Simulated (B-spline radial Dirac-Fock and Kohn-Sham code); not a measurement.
# 3d5/2 emission of Fr²⁺

System: francium as Fr²⁺ in the configuration [Xe] 4f14 5d10 6s2 6p5.

These are calculated numbers from a radial finite-basis atomic code; the model is independent-particle rates on relativistic LDA orbitals of the hole state (multipoles up to L = 3, Coulomb Auger matrix elements, transition energies from Dirac-Fock).

```csv
line,multipole,energy (eV),rate (s⁻¹),share (%)
Mζ1 (M5-N3),E1,2155.4,5.03e+12,2.89
Mα2 (M5-N6),E1,2738.1,8.15e+12,4.68
Mα1 (M5-N7),E1,2745.5,1.60e+14,91.7
M5-O3,E1,–,1.07e+12,0.615
M5-P3,E1,2991.3,1.41e+11,0.0810
```

The listed lines hold 100.0 % of the radiative rate. A dash stands for an energy that rests on an unreliable hole state. The radiative width is 0.115 eV in the length form and 0.115 eV in the velocity form; the two differ because the transition energies are not eigenvalue differences of the potential that gave the orbitals.
